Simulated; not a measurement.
Pm III, 59 electrons, occupied as [Xe] 4f5.

Calculated with a radial shooting solver on a logarithmic mesh with Libxc functionals: Dirac Kohn-Sham, PBE, spin-unpolarised, spherical densities, finite nucleus; open shells are shared between the two j in proportion to 2j + 1; Fermi nuclear charge, rms radius 4.962 fm.

Energy parts (eV):
total: -272819.02
kinetic: 294971.94
electron-nucleus: -666719.68
Hartree: 105170.72
exchange-correlation: -6241.99

Orbitals (lengths in bohr, moments of r in powers of bohr; <r^-3> diverges for s and p1/2):
orbital     occ.  eigenvalue (eV)      <r^2>  <r^-3>   <1/r>
1s1/2          2        -44987.67  0.0007317       -   67.42
2s1/2          2        -7322.149    0.01150       -   15.99
2p1/2          2        -6934.929   0.008390       -   15.97
2p3/2          4        -6374.699   0.009637    8410   14.30
3s1/2          2        -1606.839    0.07745       -   5.804
3p1/2          2        -1440.761    0.07254       -   5.718
3p3/2          4        -1328.104    0.07982    1742   5.297
3d3/2          4        -1039.403    0.06447   289.4   5.169
3d5/2          6        -1014.988    0.06652   260.3   5.063
4s1/2          2        -329.9029     0.3969       -   2.414
4p1/2          2        -266.7103     0.4210       -   2.308
4p3/2          4        -242.1361     0.4612   380.9   2.167
4d3/2          4        -138.2055     0.5411   52.97   1.947
4d5/2          6        -133.8391     0.5573   47.07   1.911
5s1/2          2         -54.9699      2.329       -  0.9229
5p1/2          2         -38.0707      2.971       -  0.8113
5p3/2          4         -34.7683      3.306   50.58  0.7624
4f5/2    2.14286         -15.4461      1.427   5.659   1.320
4f7/2    2.85714         -14.9716      1.478   5.459   1.304
5d3/2          0         -13.7555      7.557   3.301  0.5028
6s1/2          0         -13.5821      14.54       -  0.3514
5d5/2          0         -13.4897      7.817   2.900  0.4934

The highest occupied level is 4f7/2 at -14.972 eV. The electron density at the nucleus is 4.927e+05 e/bohr^3. For comparison, the ionisation energy in NIST's Atomic Spectra Database is 22.4 eV (semi-empirical). In exact Kohn-Sham theory the highest level is minus the ionisation energy, but local and semilocal functionals leave it too shallow, through self-interaction and a potential that decays too fast; potentials with the right tail come closer.

Run on one thread of a shared host, so times are rough (Arm Neoverse V2): 0.15 s of CPU time, 0.15 s wall, 14 iterations on 2299 mesh points.

Beside tabulated values, note that spin-unpolarised runs miss the spin-polarisation part of the exchange energy of open shells.
